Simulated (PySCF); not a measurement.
Species: C3H5ClSi.
Z-matrix (Å and degrees, PBE0-D3(BJ)/def2-SVP geometry), rows numbered from 1:
```
Cl
Si  1  2.0706
C   2  1.8349  1  108.05
C   3  1.3059  2  152.11  1   122.05
C   4  1.4824  3   65.77  2  -178.28
H   2  1.4883  1  107.84  3  -119.23
H   2  1.4879  1  108.70  3   120.51
H   4  1.0879  3  147.95  5  -179.98
H   5  1.1006  3  119.38  4   106.73
H   5  1.1004  3  118.78  4  -106.82
```

The calculation used PBE0-D3(BJ)/def2-SVP geometry optimisation, gas phase in PySCF.

Masses are those of the commonest isotopes; rigid-rotor values at the optimised geometry. The values belong to one conformer with, in the numbering `[Cl:1][SiH2:2][C:3]1=[CH:4][CH2:5]1`, Cl1–Si2–C3–C4 122°.

(1) Give the principal moments of inertia and the rotational constants in GHz.

(2) Classify the top.

(3) What does the inertial defect say?

(4) Give the other two planar moments, Paa and Pbb, and the rms extents of the mass along the axes.

(5) Give the coordinates in the principal-axis frame, origin at the centre of mass.

(6) List the rotational levels J(Ka,Kc) to J = 2 (MHz).

(7) Predict some low-J microwave lines.

(8) Estimate the classical rotational partition function at 25 K, 50 K and 500 K.

Answers

(1) Ia = 71.69, Ib = 304.54, Ic = 346.24 u·Å²; 505379 MHz·u·Å²/I gives 7049, 1659 and 1460 MHz, that is A = 7.0491, B = 1.6595, C = 1.4596 GHz.

(2) A near-prolate asymmetric top. Ray's parameter κ = (2B − A − C)/(A − C) = -0.928; −1 is the prolate and +1 the oblate limit.

(3) Not planar: Δ = Ic − Ia − Ib = -30.00 u·Å². For a rigid frame Δ = −2 Σ m c², so Σ m c² = 15.00 u·Å² lies off the ab plane: 6.97 from hydrogen and 8.03 from heavier atoms. The atom farthest from that plane is 1.58 Å away.

(4) Paa = Σ m a² = (Ib + Ic − Ia)/2 = 289.55 and Pbb = Σ m b² = (Ia + Ic − Ib)/2 = 56.70 u·Å². With the mass M = 103.98 u, the rms extents √(P/M) along a, b and c are 1.67, 0.74, 0.38 Å.

(5) The sense of each axis is arbitrary; atoms in the order of the calculation.
| atom | mass (u) | a (Å) | b (Å) | c (Å) |
| --- | --- | --- | --- | --- |
| Cl1 | 34.969 | 1.839 | -0.558 | 0.127 |
| Si2 | 27.977 | 0.430 | 0.925 | -0.188 |
| C3 | 12.000 | -1.235 | 0.181 | 0.015 |
| C4 | 12.000 | -2.409 | 0.116 | 0.584 |
| C5 | 12.000 | -2.173 | -0.925 | -0.446 |
| H6 | 1.008 | 0.603 | 1.432 | -1.576 |
| H7 | 1.008 | 0.651 | 2.012 | 0.804 |
| H8 | 1.008 | -3.105 | 0.527 | 1.312 |
| H9 | 1.008 | -2.657 | -0.846 | -1.431 |
| H10 | 1.008 | -1.962 | -1.960 | -0.140 |

(6) Above 0(0,0):
J = 1: 1(0,1) 3119, 1(1,1) 8509, 1(1,0) 8709
J = 2: 2(0,2) 9352, 2(1,2) 14547, 2(1,1) 15147, 2(2,1) 31315, 2(2,0) 31321

(7) The dipole components are |μa| = 1.57 D, |μb| = 0.99 D, |μc| = 0.19 D. The squared components, which scale the intensities, stand as 1.00 : 0.40 : 0.01 (a : b : c). Some lines, for components of 0.1 D or more:

| type | branch | J(Ka,Kc) | MHz | lower level (cm⁻¹) |
| --- | --- | --- | --- | --- |
| b | R | 2(0,2) ← 1(1,1) | 843 | 0.284 |
| c | Q | 2(1,2) ← 2(0,2) | 5195 | 0.312 |
| b | Q | 1(1,0) ← 1(0,1) | 5589 | 0.104 |
| b | Q | 2(1,1) ← 2(0,2) | 5795 | 0.312 |
| a | R | 2(1,2) ← 1(1,1) | 6038 | 0.284 |
| a | R | 2(0,2) ← 1(0,1) | 6233 | 0.104 |
| b | R | 1(1,1) ← 0(0,0) | 8509 | 0.000 |
| c | R | 1(1,0) ← 0(0,0) | 8709 | 0.000 |
| c | Q | 2(2,1) ← 2(1,1) | 16169 | 0.505 |
| b | Q | 2(2,1) ← 2(1,2) | 16768 | 0.485 |
| c | R | 2(2,1) ← 1(1,1) | 22807 | 0.284 |
| b | R | 2(2,0) ← 1(1,1) | 22812 | 0.284 |

(8) Point group C1, symmetry number σ = 1; q = (√π/σ)·√((kT/h)³/(ABC)), k/h = 20836.6 MHz/K: 5100 at 25 K, 14400 at 50 K, 456000 at 500 K.

No PBE0-D3(BJ)/def2-SVP frequencies stand behind this structure, so it isn't proved a minimum. Constants of a rigid frame at the computed geometry: no zero-point averaging, no centrifugal distortion. Quadrupole hyperfine structure (35Cl) is left out.

Cost: the PBE0-D3(BJ)/def2-SVP geometry optimisation behind this (10 atoms in its input) took 51 s on one thread of Arm Neoverse N1, with a peak memory of 0.47 GiB. The host was shared, so the time is rough.
